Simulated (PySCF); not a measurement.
**ZnMe2(dth): computed shieldings and shifts**

ZnMe2(dth), C6H16S2Zn, point group C2.

Geometry (Å), atoms numbered from 1 in this order:
```xyz
25

Zn    1.4138    0.0020    1.0052
C     0.6251    0.0010    2.8221
H    -0.3523    0.5139    2.8650
H     1.2801    0.5213    3.5420
H     0.4733   -1.0172    3.2215
C     2.8618   -0.0105   -0.3466
H     3.1863    1.0047   -0.6353
H     2.5724   -0.5340   -1.2753
H     3.7604   -0.5258    0.0335
S    -0.3099    1.7527   -0.2627
C     0.5150    2.0416   -1.8387
C    -1.6738    0.6796   -0.7732
C    -1.2797   -0.6777   -1.3293
S    -0.3485   -1.7506   -0.2096
C    -1.5719   -2.0545    1.0789
H    -0.1825    2.4751   -2.5705
H     1.3159    2.7654   -1.6372
H     0.9794    1.1270   -2.2315
H    -2.2863    1.2200   -1.5146
H    -2.2950    0.5708    0.1292
H    -0.6328   -0.5690   -2.2134
H    -2.1817   -1.2179   -1.6630
H    -1.8000   -1.1440    1.6496
H    -1.1168   -2.7782    1.7684
H    -2.4869   -2.4921    0.6532
```

GIAO calculations in PySCF on the PBE0-D3(BJ)/def2-SVP structure: isolated species, non-relativistic, equivalent atoms averaged; basis pcSseg-1 (pcSseg-2 on Zn).

Question: Give the isotropic shieldings (ppm) with B3LYP, PBE, PBE0.

Answer: 
```
                  atoms                          environment  B3LYP    PBE   PBE0
                    Zn1                Zn bonded to 2 C, 2 S   1412   1332   1432
                S10/S14             sulfur bonded to 2 C, Zn    529    527    562
                C12/C13           carbon bonded to C, S, 2 H  143.2  143.2  149.9
                C11/C15              carbon bonded to S, 3 H  160.6  161.5  166.8
                  C2/C6             carbon bonded to Zn, 3 H  194.1  194.1  199.7
        H19/H20/H21/H22  hydrogen on a carbon bonded to C, S  28.94  28.64  28.84
H16/H17/H18/H23/H24/H25     hydrogen on a carbon bonded to S  29.53  29.34  29.43
      H3/H4/H5/H7/H8/H9    hydrogen on a carbon bonded to Zn  32.18  31.92  32.11
     HOMO–LUMO gap (eV)                                    –   6.28   4.67   6.76
```

Question: And the chemical shifts, against references computed in the same way?

Answer: 
```tsv
atoms	nucleus, reference	B3LYP	PBE	PBE0
S10/S14	³³S, CS2	-44	-36	-66
C12/C13	¹³C, TMS	36.0	36.8	34.5
C11/C15	¹³C, TMS	18.6	18.6	17.6
C2/C6	¹³C, TMS	-14.8	-14.1	-15.3
H19/H20/H21/H22	¹H, TMS	2.45	2.56	2.42
H16/H17/H18/H23/H24/H25	¹H, TMS	1.86	1.86	1.84
H3/H4/H5/H7/H8/H9	¹H, TMS	-0.80	-0.72	-0.85
```

Question: Which part of the shielding of Zn1 depends on the functional?

Answer: Diamagnetic: B3LYP 2525, PBE 2525, PBE0 2525 ppm; paramagnetic: B3LYP -1113, PBE -1193, PBE0 -1093 ppm. The diamagnetic part, set mainly by inner electrons, hardly moves; the paramagnetic part goes with low-lying magnetically allowed excitations and carries the spread.

Wall time of the runs with 25 atoms in the input: B3LYP/pcSseg-1 Zn:pcSseg-2 NMR shielding, 49 s; PBE/pcSseg-1 Zn:pcSseg-2 NMR shielding, 60 s; PBE0/pcSseg-1 Zn:pcSseg-2 NMR shielding, 68 s. They ran on 2 threads of Intel Xeon at 2.6 GHz. This isn't a like-for-like benchmark. The hosts were shared, so the times are rough.
